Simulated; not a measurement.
Reaction (ligand exchange at the Si–N bond): `CN([SiH3])CF` + `[OH][Al]([OH])[F]` → `[OH][Al]([F])[O][SiH3]` + `CNCF`

Gas-phase electronic energies from the program, PBE0-D4/def2-TZVP geometries. CCSD(T)/CBS is the MP2 limit (def2-TZVPP, def2-QZVPP) plus CCSD(T) − MP2 in def2-TZVPP, frozen cores. Functionals use def2-TZVPP. B3LYP here is the variant with VWN-RPA as its local correlation; programs differ in this. One conformer a species, not always the lowest.

Q: Is it downhill or uphill in electronic energy at CCSD(T)/CBS, and by how much? (An estimate is asked.)

A: the program gave: Downhill: ΔE = -67.0 kJ/mol.

Q: What do these levels give: PBE-D4, PBE0-D4, PBE, B3LYP, SCS-MP2/def2-TZVPP, CCSD/def2-TZVPP, CCSD(T)/def2-TZVPP, HF/def2-QZVPP, SCS-MP2/def2-QZVPP, HF/CBS(def2), MP2/CBS(def2), CCSD/CBS(def2)? (Best estimate.)

A: the program gave: PBE-D4 -58.0, PBE0-D4 -63.4, PBE -62.1, B3LYP -74.4, SCS-MP2/def2-TZVPP -69.3, CCSD/def2-TZVPP -70.4, CCSD(T)/def2-TZVPP -66.7, HF/def2-QZVPP -92.7, SCS-MP2/def2-QZVPP -69.9, HF/CBS(def2) -92.9, MP2/CBS(def2) -64.4, CCSD/CBS(def2) -70.7 kJ/mol.

Largest T1 diagnostic among the species: 0.012.

The D4 term adds +6.4 kJ/mol with B3LYP and +3.4 kJ/mol with PBE0; it sums over pairs of atoms, weighted by their polarisabilities, and B3LYP, whose exchange is more repulsive, gets the larger term. From PBE to PBE0 (25 % exact exchange), in def2-TZVPP and without D4, ΔE moves by −4.7 kJ/mol.

Wall times of runs on species here (6 to 13 atoms): PBE-D4/def2-TZVPP single point (4 runs), 1.8 to 3.1 s each; MP2/def2-QZVPP single point (4 runs), 11 to 33 s each; PBE0-D4/def2-TZVP relaxation (4 runs), 18 to 45 s each; PBE0-D4/def2-TZVP vibrational analysis (3 runs), 79 s to 1.8 min each. They ran on 2 to 4 threads of various AMD EPYC and Arm Neoverse processors (where recorded). Some hosts were shared, and the program was a development build.
